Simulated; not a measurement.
The numbers below are computed, except where a source is named.
Problem. Level of theory: Dirac Kohn-Sham, PBE, spin-unpolarised, spherical densities, finite nucleus; open shells fill j = l - 1/2 first; Fermi nuclear charge, rms radius of each element as measured or else 0.836 A^(1/3) + 0.57 fm (a radial shooting solver on a logarithmic mesh with Libxc functionals). Each species is in its NIST ground configuration. Rank Bh, Sg, Hs, Db, Rf by mean radius of the outermost orbital (bohr), largest first.

Solution. Rf 3.32, Db 3.17, Sg 3.04, Bh 2.92, Hs 2.81.

Cost: 10 timed runs behind this took 0.21 to 0.24 s of wall time each (median 0.21 s), on one thread (processor not recorded).
